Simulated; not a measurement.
Harmonic frequencies (cm⁻¹) at PBE0-D4/def2-TZVP from the program: 75, 80, 92, 122, 142, 212, 372, 399, 527, 555, 744, 774, 808, 856, 896, 910, 1033, 1134, 1156, 1181, 1214, 1302, 1416, 1466, 1480, 1495, 1496, 2151, 2205, 2567, 2984, 3002, 3057, 3083, 3114, 3135.

Each molecule was computed in one conformer, which needn't be the lowest.

Problem. Which molecule is it?
A. `CBO[SiH2]C`
B. `CCBO[SiH3]`
C. `B[SiH2]OCC`
D. `CB[SiH2]OC`

Solution. D.

Wall times of runs on species here: PBE0-D4/def2-TZVP vibrational analysis (4 runs), 3.5 to 4 min each. They ran on 4 threads of Arm Neoverse V1 or Intel Xeon Platinum 8259CL (where recorded). Some shared hosts; development build.
